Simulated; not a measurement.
F4Sb, charge +1, singlet, geometry from GFN2-xTB (core potentials on Sb); HF/def2-SV(P).

Starting point, a job that works:

Here is a job for the program.
Input:
```yaml
crystal:
  periodic: [false, false, false]
  atoms:
    - {symbol: Sb, position_ang: [0.00000000, 0.00000000, 0.00000000]}
    - {symbol: F, position_ang: [1.78716823, -0.30357238, -0.62788667]}
    - {symbol: F, position_ang: [-0.08155754, 0.81022628, 1.73702329]}
    - {symbol: F, position_ang: [-0.73508024, 1.12801739, -1.36660234]}
    - {symbol: F, position_ang: [-0.97053045, -1.63467128, 0.25746573]}
basis:
  gaussian:
    orbitals: def2-SV_P_.json
hamiltonian:
  xc: hf
total_charge: 1
```
The basis file holds def2-SV(P) in the JSON format of the Basis Set Exchange.

It converges to -636.28745 Eh.

Edit:
```diff
 total_charge: 1
+accuracy: tight
```

Q: What happens when this is run?

A: accuracy has a value that isn't offered. The program stops before any SCF cycle: `Error: YAML parse error: error: line 15 column 1: unknown variant 'tight', expected one of low, medium, high`.

Edit:
```diff
   xc: hf
-total_charge: 1
+total_charge: 1.5
```

Q: What does the program do after this edit?

A: The charge isn't a whole number. The program stops before any SCF cycle: `Error: invalid value for 'total_charge': a molecule in open space takes a whole number`.

Edit:
```diff
 crystal:
-  periodic: [false, false, false]
   atoms:
```

Q: What happens when this is run?

A: periodic was left out. The program stops before any SCF cycle: `Error: YAML parse error: error: line 2 column 3: crystal: missing field 'lattice' (a structure is typed as 'lattice' and 'atoms', a molecule's as 'atoms' in Å alone, or read from a run's directory, 'checkpoint')`.

Edit:
```diff
 crystal:
-  periodic: [false, false, false]
+  periodic: [true, true, true]
   atoms:
```

Q: What does the program do after this edit?

A: periodic was set true for a molecule, with no lattice given. The program stops before any SCF cycle: `Error: YAML parse error: error: line 2 column 3: crystal: missing field 'lattice' (a structure is typed as 'lattice' and 'atoms', a molecule's as 'atoms' in Å alone, or read from a run's directory, 'checkpoint')`.
